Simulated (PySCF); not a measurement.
Cl2CrO2, triplet, geometry from GFN2-xTB of the parent state (such geometries of metal compounds can be far from the true shape) (another spin typed on purpose, not shown lowest).

Here is a job for PySCF.
```python
from pyscf import gto, scf, dft

mol = gto.M(
    atom='''
Cr    0.36161990   -0.06306063    0.11655214
O     1.44045237   -0.59234025   -0.86408389
O     0.79045337    0.20330658    1.58311746
Cl   -0.38616068    1.66825371   -0.64495912
Cl   -1.17419951   -1.39615227    0.14204619
''',
    basis='3-21g',
    spin=2,
    verbose=5,
)

mf = dft.UKS(mol)
mf.xc = 'blyp'
mf.kernel()
```

### Question
What is the computed <S^2> (PySCF with BLYP/3-21G)?

### Answer
2.004

### Question
What is the computed total energy (BLYP/3-21G)?

### Answer
-2105.0569 Eh

### Question
Estimate the HOMO energy that BLYP/3-21G returns for this input.

### Answer
-5.60 eV

### Question
What number of basis functions does BLYP/3-21G give?

### Answer
71

### Question
What is the computed nuclear repulsion energy (BLYP/3-21G)?

### Answer
501.7588 Eh

These values belong to the state on which the SCF converged, which isn't shown to be the lowest.
